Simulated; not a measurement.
Values are calculated unless marked as measured or tabulated.
Ionisation ladder of neon, from Ne I to Ne X. Each ion is in the ground configuration listed by NIST, and IE = E(next ion) - E(this ion), with E = 0 for the bare nucleus. Code: a radial shooting solver on a logarithmic mesh with Libxc functionals. Model: Dirac Kohn-Sham, exchange-only PBE, spin-unpolarised, spherical densities, finite nucleus; open shells fill j = l - 1/2 first; Fermi nuclear charge, rms radius 3.0055 fm.

| species | configuration | E (hartree) | IE, Delta-SCF (eV) | -e(HOMO) (eV) | HOMO | <r> HOMO (bohr) | IE, NIST (eV) | kind | error (eV) |
|---|---|---|---|---|---|---|---|---|---|
| Ne I | [Ne] | -128.66730 | 21.407 | 12.347 | 2p3/2 | 0.990 | 21.565 | exp. | -0.158 |
| Ne II | [He] 2s2 2p5 | -127.88062 | 42.091 | 31.139 | 2p3/2 | 0.888 | 40.963 | exp. | +1.128 |
| Ne III | [He] 2s2 2p4 | -126.33380 | 66.200 | 53.609 | 2p3/2 | 0.815 | 63.423 | exp. | +2.776 |
| Ne IV | [He] 2s2 2p3 | -123.90100 | 93.385 | 79.302 | 2p3/2 | 0.757 | 97.190 | semi-emp. | -3.805 |
| Ne V | [He] 2s2 2p2 | -120.46917 | 123.60 | 108.12 | 2p1/2 | 0.708 | 126.25 | exp. | -2.6 |
| Ne VI | [He] 2s2 2p1 | -115.92702 | 156.25 | 139.51 | 2p1/2 | 0.667 | 157.93 | exp. | -1.7 |
| Ne VII | [He] 2s2 | -110.18494 | 206.72 | 191.32 | 2s1/2 | 0.709 | 207.27 | exp. | -0.6 |
| Ne VIII | [He] 2s1 | -102.58816 | 237.31 | 222.13 | 2s1/2 | 0.688 | 239.10 | semi-emp. | -1.8 |
| Ne IX | [He] | -93.86706 | 1207.7 | 1135.2 | 1s1/2 | 0.156 | 1195.8 | theory | +11.9 |
| Ne X | 1s1 | -49.48453 | 1346.5 | 1280.1 | 1s1/2 | 0.151 | 1362.2 | theory | -15.7 |

Reference values: NIST Atomic Spectra Database (exp. = measured, semi-emp. = semi-empirical, theory = theoretical value adopted there). The ionisation energy per charge of the ion left behind rises most, in proportion, at Ne IX ([He]), from 29.664 to 134.19 eV. Against the entries that are not theoretical the mean signed error is -0.2 % and the largest +4.4 %. Spin polarisation and multiplet splitting are left out, so open shells lie too high by an amount that depends on their filling.

Beside tabulated values, note that spin-unpolarised runs miss the spin-polarisation part of the exchange energy of open shells.

Timing: 10 timed runs behind this needed 0.02 to 0.05 s of wall time each (median 0.04 s), on one thread (processor not recorded).
